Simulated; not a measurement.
Reaction (formal exchange of groups at a B–C bond): `C=C([SiH3])BN` + `NC[SiH3]` → `NBC(N)[SiH3]` + `C=C[SiH3]`

Isolated molecules relaxed with PBE0-D4/def2-TZVP; ΔE leaves out vibrations. CCSD(T)/CBS is the MP2 limit (def2-TZVPP, def2-QZVPP) plus CCSD(T) − MP2 in def2-TZVPP, frozen cores. Functionals use def2-TZVPP. B3LYP here is the variant with VWN-RPA as its local correlation; programs differ in this. Each species was taken in one conformer, which may not be the lowest.

`C=C([SiH3])BN`:

Z-matrix (Å, degrees):
```
Si
C 1 1.864
H 1 1.491 2 110.9
H 1 1.491 2 111.0 3 -118.1
H 1 1.487 2 110.6 3 121.0
B 2 1.560 1 122.9 3 57.2
C 2 1.340 1 118.8 3 -122.8
N 6 1.392 2 122.4 1 -1.9
H 6 1.201 2 119.7 1 178.3
H 7 1.088 2 123.1 1 0.3
H 7 1.089 2 121.1 1 -179.7
H 8 1.005 6 122.6 2 -179.8
H 8 1.007 6 124.2 2 -0.3
```

`NC[SiH3]`:

Z-matrix (Å, degrees):
```
C
Si 1 1.883
N 1 1.458 2 110.1
H 1 1.102 2 109.4 3 -127.3
H 1 1.095 2 107.0 3 118.1
H 2 1.489 1 110.0 3 174.3
H 2 1.490 1 109.4 3 55.2
H 2 1.485 1 111.0 3 -64.6
H 3 1.012 1 111.3 2 178.1
H 3 1.012 1 110.9 2 -62.8
```

`NBC(N)[SiH3]`:

```xyz
14

N    -1.227    1.704    0.621
B    -1.142    0.356    0.279
C     0.210   -0.433    0.391
N     0.039   -1.885    0.334
Si    1.216    0.056   -1.132
H    -2.071    2.239    0.510
H    -0.453    2.243    0.972
H    -2.129   -0.184   -0.136
H     0.775   -0.074    1.270
H    -0.635   -2.212    1.013
H     0.909   -2.372    0.501
H     2.408   -0.831   -1.244
H     1.688    1.465   -1.006
H     0.411   -0.072   -2.374
```

`C=C[SiH3]`:

Z-matrix (Å, degrees):
```
Si
C 1 1.859
H 1 1.488 2 110.8
H 1 1.487 2 109.0 3 -120.3
H 1 1.488 2 110.8 3 119.3
C 2 1.330 1 123.1 3 120.2
H 2 1.089 1 118.8 3 -59.8
H 6 1.087 2 122.2 1 -180.0
H 6 1.087 2 121.7 1 0.0
```

```csv
level,ΔE (kJ/mol),difference from CCSD(T)/CBS
PBE-D4,12.6,0.1
r2SCAN-D4,12.3,-0.2
B3LYP-D4,13.7,1.2
ωB97X-V,11.2,-1.3
PBE0,12.8,0.3
HF/def2-TZVPP,16.3,3.8
SCS-MP2/def2-TZVPP,13.6,1.1
HF/def2-QZVPP,16.6,4.1
MP2/def2-QZVPP,13.3,0.8
MP2/CBS(def2),13.3,0.8
CCSD(T)/CBS,12.5,0
```

Largest T1 diagnostic among the species: 0.013.

In def2-TZVPP, CCSD(T) changes the Hartree–Fock value by −3.9 kJ/mol (the triples alone add +0.3 kJ/mol) and MP2 changes it by −3.2 kJ/mol.

CCSD(T)/CBS has its own doubt, a few kJ/mol and more with outer-core shells, so smaller differences from it don't rank the levels.

Wall times of runs on species here (9 to 14 atoms): PBE-D4/def2-TZVPP single point (4 runs), 1.9 to 3.6 s each; B3LYP-D4/def2-TZVPP single point (4 runs), 2.6 to 7 s each; r2SCAN-D4/def2-TZVPP single point (4 runs), 2.8 to 6.5 s each; MP2/def2-QZVPP single point (4 runs), 12 to 45 s each; PBE0-D4/def2-TZVP relaxation (4 runs), 13 to 60 s each; CCSD(T)/def2-TZVPP single point (4 runs), 19 s to 5.3 min each. They ran on 2 to 4 threads of Arm Neoverse V1 or Arm Neoverse V2 (where recorded). Some hosts were shared, and the program was a development build.
